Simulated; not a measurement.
trans-[CoCl2(en)2]+ (C4H16Cl2CoN4⁺), 27 atoms. Hardware: 2 threads of AMD EPYC 7R13 on a shared host and a share (18 GiB) of an NVIDIA H100 80GB HBM3.

The 6-31G sets use Cartesian d functions. Single mean-field runs in def2-TZVP are fitted with def2-universal-jkfit.

Task: How many basis functions does each of these runs have, and roughly what does it cost? HF/def2-TZVP, charge 1 triplet, energy, from earlier orbitals; r2SCAN-D4/def2-SVP, charge 0 doublet, relaxation, 10 steps; HF/6-31G, charge 1 singlet, energy; HF/def2-TZVP, charge 1 quintet, energy, from earlier orbitals; PBE-D4/def2-TZVP, charge 1 singlet, energy and forces, from earlier orbitals; PBE-D4/def2-SVP, charge 1 quintet, energy with a search over starts; PBE0-D4/def2-SVP, charge 1 singlet, energy with a search over starts; B3LYP-D4/6-31G, charge 1 singlet, energy; PBE-D4/def2-TZVP, charge 1 triplet, energy, from earlier orbitals; r2SCAN-D4/def2-TZVP, charge 1 quintet, energy, from earlier orbitals; PBE0-D4/def2-SVP, charge 1 triplet, energy with a search over starts; r2SCAN-D4/def2-TZVP, charge 1 singlet, energy, from earlier orbitals.

Result: Other jobs shared the machine, so times can vary by a factor of up to 3.

| run | functions | fitting or Cholesky vectors | wall time | peak host memory (GiB) |
| --- | --- | --- | --- | --- |
| HF/6-31G, charge 1 singlet, energy | 159 | 2104 | 2.4 s | 0.85 |
| B3LYP-D4/6-31G, charge 1 singlet, energy | 159 | 2104 | 2.9 s | 0.88 |
| PBE-D4/def2-TZVP, charge 1 singlet, energy and forces, from earlier orbitals | 463 | 1416 | 3.1 s | 1 |
| r2SCAN-D4/def2-TZVP, charge 1 singlet, energy, from earlier orbitals | 463 | 1416 | 3.1 s | 1 |
| HF/def2-TZVP, charge 1 quintet, energy, from earlier orbitals | 463 | 1416 | 3.2 s | 1 |
| HF/def2-TZVP, charge 1 triplet, energy, from earlier orbitals | 463 | 1416 | 3.9 s | 1 |
| PBE0-D4/def2-SVP, charge 1 singlet, energy with a search over starts | 259 | 3120 | 4.3 s | 0.97 |
| r2SCAN-D4/def2-TZVP, charge 1 quintet, energy, from earlier orbitals | 463 | 1416 | 6 s | 1.3 |
| PBE-D4/def2-TZVP, charge 1 triplet, energy, from earlier orbitals | 463 | 1416 | 8.5 s | 1.1 |
| PBE-D4/def2-SVP, charge 1 quintet, energy with a search over starts | 259 | 3024 | 9.5 s | 1 |
| PBE0-D4/def2-SVP, charge 1 triplet, energy with a search over starts | 259 | 2656 | 16 s | 0.99 |
| r2SCAN-D4/def2-SVP, charge 0 doublet, relaxation, 10 steps | 259 | 3024 | 85 s | 1.3 |
